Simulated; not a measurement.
Values are calculated unless marked as measured or tabulated.
S+, configuration [Ne] 3s1 3p4 (not the ground configuration). Code: a radial shooting solver on a logarithmic mesh with Libxc functionals. Model: non-relativistic Kohn-Sham, BP86, spin-polarised, spherical densities, point nucleus; open shells are filled with parallel spins first.

X-ray form factor f0, the Fourier transform of the density (f0(0) = 15):

sin(theta)/lambda (1/angstrom)  f0 (electrons)
0.05                                    14.618
0.1                                     13.614
0.15                                    12.312
0.2                                     11.023
0.25                                     9.925
0.3                                      9.061
0.4                                      7.864
0.5                                      7.006
0.6                                      6.232
0.8                                      4.764
1                                        3.553
1.25                                     2.528
1.5                                      1.936
2                                        1.409

Cost: the run behind this needed 0.11 s of wall time on one thread (processor not recorded).
